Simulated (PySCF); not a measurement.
C3H7FGeO.
SMILES with atom numbers: `[CH3:1][C:2](=[O:3])[GeH2:4][CH2:5][F:6]` (hydrogens: H7, H8, H9 on C1; H10, H11 on Ge4; H12, H13 on C5)

The closed-shell SCF was solved with PySCF and density fitting under several settings on one GFN2-xTB geometry (grid level 2 and gas phase unless stated).

```
                                            settings  basis functions  SCF cycles      E (Eh)  HOMO (eV)  LUMO (eV)  dipole (D)
                                       PBE0/pcSseg-1              161          13  -2369.7405      -6.91      -1.09        1.72
X3LYP/6-31G, grid level 1, energy threshold 1e-06 Eh               86           8  -2369.9563      -6.52      -1.02        1.73
                                       B97-2/cc-pVDZ              132          13  -2370.9920      -6.42      -0.92        1.50
          PBE0/ANO-RCC-VDZP, IEF-PCM tetrahydrofuran              132          12  -2356.9001      -6.92      -1.01        2.24
```

**Question.** Estimate the row for these settings: PBE0/def2-SVP, energy threshold 1e-06 Eh.

**Answer.** 
| settings | basis functions | SCF cycles | E (Eh) | HOMO (eV) | LUMO (eV) | dipole (D) |
| --- | --- | --- | --- | --- | --- | --- |
| PBE0/def2-SVP, energy threshold 1e-06 Eh | 137 | 8 | -2369.5046 | -6.77 | -0.94 | 1.60 |

**Question.** Over all rows, what range does the HOMO–LUMO gap span?

**Answer.** From 5.50 eV to 5.91 eV.

**Question.** Compare two rows with the functional PBE0: PBE0/def2-SVP, energy threshold 1e-06 Eh and PBE0/pcSseg-1. Which energy is lower, and by how much?

**Answer.** PBE0/pcSseg-1 (161 functions) lies 0.2359 Eh or 148 kcal/mol below PBE0/def2-SVP, energy threshold 1e-06 Eh (137 functions).

Cycle counts include a coarse-grid stage where the run had one. ANO-RCC sets were contracted for a scalar-relativistic Hamiltonian, but ran non-relativistically here. The structure is a single GFN2-xTB conformer; no vibrational corrections.

The values belong to the conformer `[CH3:1][C:2](=[O:3])[GeH2:4][CH2:5][F:6]`: C1–C2–Ge4–C5 -80°, C2–Ge4–C5–F6 57°.

Wall-clock times with 13 atoms in the input: X3LYP/6-31G NMR shielding, 3.7 s; B97-2/cc-pVDZ NMR shielding, 12 s; PBE0/def2-SVP indirect spin-spin coupling, 13 s; PBE0/pcSseg-1 NMR shielding, 20 s; PBE0/ANO-RCC-VDZP NMR shielding, 24 s. They ran on one thread of AMD EPYC 9R45 (where recorded). This isn't a like-for-like benchmark. Some hosts were shared with other jobs, which can slow a run.
